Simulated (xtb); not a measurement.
C2HF3O2, singlet, at the geometry of the source list.

Input for xtb:
```
$ xtb mol.xyz --gfn 2 --chrg 0 --uhf 0 --json

# file mol.xyz
8

O      1.24100000    -0.78730000     0.34200000
C      0.60540000     0.29700000    -0.04900000
O      1.08720000     1.34450000    -0.34540000
C     -0.93040000     0.01890000    -0.07510000
F     -1.37440000    -0.33420000     1.13520000
F     -1.61140000     1.09280000    -0.46180000
F     -1.22270000    -0.97700000    -0.91730000
H      2.20530000    -0.65460000     0.37150000
```

Problem. What does this run give for the dipole moment, partial charges in atom order, total energy, HOMO-LUMO gap?

Solution. 
```json
{
 "dipole_moment": "3.52 D",
 "partial_charges_in_atom_order": "O1 -0.32, C2 0.35, O3 -0.32, C4 0.47, F5 -0.18, F6 -0.17, F7 -0.18, H8 0.36",
 "total_energy": "-27.1150 Eh",
 "HOMO-LUMO gap": "4.79 eV"
}
```
